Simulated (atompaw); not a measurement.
# PBE PAW (atompaw) dataset for Th (Z = 90), scalar-relativistic all-electron reference.

```json
{"Element": "thorium", "Generator": "atompaw 4.2.0.5", "Type": "PAW", "Functional": "PBE", "Relativity": "scalar-relativistic", "Frozen core": "[Xe] 4f14 5d10", "Valence charge": "12", "Reference configuration": "5f0 6s2 6p6 6d2 7s2 7p0", "Partial waves": "6s (bound): rc 2.40 bohr; 7s (bound): rc 2.55 bohr; 6p (bound): rc 3.00 bohr; 7p (bound, empty): rc 3.00 bohr; 6d (bound): rc 3.00 bohr; 6d channel at 1.25 Ry: rc 3.00 bohr; 5f (bound, empty): rc 3.00 bohr; 5f channel at 3.75 Ry: rc 3.00 bohr", "Local potential": "bessel scheme, radius 2.05 bohr", "Core correction": "smooth core density matched at 2.80 bohr", "Augmentation charge": "besselshape compensation charge, radius 2.60 bohr; PAW radius 3.00 bohr; waves and projectors: custom polynom2 7 10 vanderbiltortho"}
```

All-electron outer shells of the reference configuration (PBE, scalar-relativistic, ld1.x):

| shell | level (eV) | outermost node (bohr) | outermost maximum (bohr) |
| --- | --- | --- | --- |
| 5p | -190.57 | 0.42 | 0.73 |
| 5d | -90.90 | 0.44 | 0.83 |
| 6s | -45.89 | 0.81 | 1.42 |
| 6p | -23.33 | 0.93 | 1.67 |
| 7s | -4.41 | 1.82 | 3.53 |
| 5f | -3.80 | 0.46 | 1.15 |
| 6d | -3.08 | 1.13 | 2.43 |
| 7p | -1.25 | 2.27 | 4.89 |

Results:

```json
{
 "Cutoffs needed": "21 Ry and 45 Ry (the cutoffs (Ry, on a coarse ladder) from which the occupation-weighted sum of valence levels, in a spherical-Bessel basis at the reference potential, stays within 10 and 1 mRy of its value at 400 Ry)",
 "Ghost test": "no extra level below or beside the all-electron valence levels (s, p, d, f tested) (spherical-Bessel basis up to 400 Ry, 20 bohr box)",
 "Lowest eigenvalue of the overlap operator": "0.55 (s channel)",
 "Overlap eigenvalues printed by atompaw (projector basis)": "0.0555, 0.555, 0.674, 2.66, 140, 1.16e+03, 5.48e+03, 2.94e+05",
 "Share of each valence orbital outside the PAW sphere": "6s 1 %, 7s 79 %, 6p 5 %, 7p 95 %, 6d 46 %, 5f 6 %"
}
```

Generation and tests took about 11 s on one core of a shared server CPU.
